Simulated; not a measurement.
Reaction (formal exchange of groups at the Si–C bond): `NCC([SiH3])S` + `C=C([SiH3])S` → `C=C(S)[SiH2][SiH3]` + `NCCS`

Program: an electronic-structure code. Geometries: PBE0-D4/def2-TZVP. ΔE: electronic, gas phase. CCSD(T)/CBS is the MP2 limit (def2-TZVPP, def2-QZVPP) plus CCSD(T) − MP2 in def2-TZVPP, frozen cores. DFT in def2-TZVPP. B3LYP here is the variant with VWN-RPA as its local correlation; programs differ in this. One conformer a species, not always the lowest.

```
             level  ΔE (kJ/mol)  difference from CCSD(T)/CBS
            PBE-D4        -19.1                        -12.4
           PBE0-D4        -17.1                        -10.4
            B2PLYP         -8.8                         -2.1
               PBE        -22.0                        -15.3
            r2SCAN        -13.4                         -6.7
             B3LYP        -15.0                         -8.3
     HF/def2-TZVPP         -8.8                         -2.1
    MP2/def2-TZVPP          0.7                          7.4
SCS-MP2/def2-TZVPP         -0.2                          6.5
   CCSD/def2-TZVPP         -7.0                         -0.3
CCSD(T)/def2-TZVPP         -6.2                          0.5
     HF/def2-QZVPP         -8.6                         -1.9
    MP2/def2-QZVPP          0.5                          7.2
SCS-MP2/def2-QZVPP         -0.6                          6.1
     MP2/CBS(def2)          0.2                          6.9
    CCSD/CBS(def2)         -7.5                         -0.8
       CCSD(T)/CBS         -6.7                            0
```

Largest T1 diagnostic among the species: 0.013.

The D4 term adds +4.9 kJ/mol with B3LYP and +2.3 kJ/mol with PBE0; it sums over pairs of atoms, weighted by their polarisabilities, and B3LYP, whose exchange is more repulsive, gets the larger term.

CCSD(T)/CBS has its own doubt, a few kJ/mol and more with outer-core shells, so smaller differences from it don't rank the levels.

Wall-clock times of runs on species here (10 to 14 atoms): PBE-D4/def2-TZVPP single point (4 runs), 3.1 to 3.9 s each; PBE0-D4/def2-TZVPP single point (4 runs), 3.3 to 5.5 s each; PBE0-D4/def2-TZVP relaxation (4 runs), 25 to 62 s each; MP2/def2-QZVPP single point (4 runs), 24 to 46 s each; PBE0-D4/def2-TZVP vibrational analysis (3 runs), 2.5 to 4.2 min each; CCSD(T)/def2-TZVPP single point (4 runs), 1.9 to 7.1 min each. They ran on 2 to 4 threads of various AMD EPYC, Arm Neoverse and Intel Xeon processors. The hosts were shared, and the program was a development build.
